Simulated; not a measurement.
# Telling isomers of C2HFGaO apart by their spectra

These gas-phase data were calculated for one isomer of C2HFGaO at r2SCAN-D4/def2-SVP (harmonic, unscaled wavenumbers; equilibrium rotational constants with average atomic masses):

- rotational constants: 7.05, 2.06, 1.594 GHz
- all wavenumbers above 1500 cm⁻¹: 3245, 2226

Candidates:

(1) `C#C[O][Ga][F]`, a doublet
(2) `O=C=[CH][Ga][F]`, a doublet

Problem. Assign the data to one candidate and say why.

Solution. Candidate (2). No mode falls between 3300 and 3560 cm⁻¹, where the ≡C–H stretch of (1) would stand.

The same quantities for all candidates:

```tsv
	rotational constants (GHz)	wavenumbers above 1500 cm⁻¹	E above the lowest, r2SCAN-D4/def2-SVP (kcal/mol)
(1)	7.452, 2.113, 1.646	3489, 2121	33.2
(2)	7.05, 2.06, 1.594	3245, 2226	0.0
```

Each candidate is one conformer. Open shells are spin-unrestricted. Programs: an electronic-structure code.

Time and hardware: 4 timed runs behind this (inputs of 6 atoms) took 72 s to 1.7 min of wall time each, on 2 threads of Arm Neoverse V1. The hosts were shared, so the times are rough. The program was a development build.
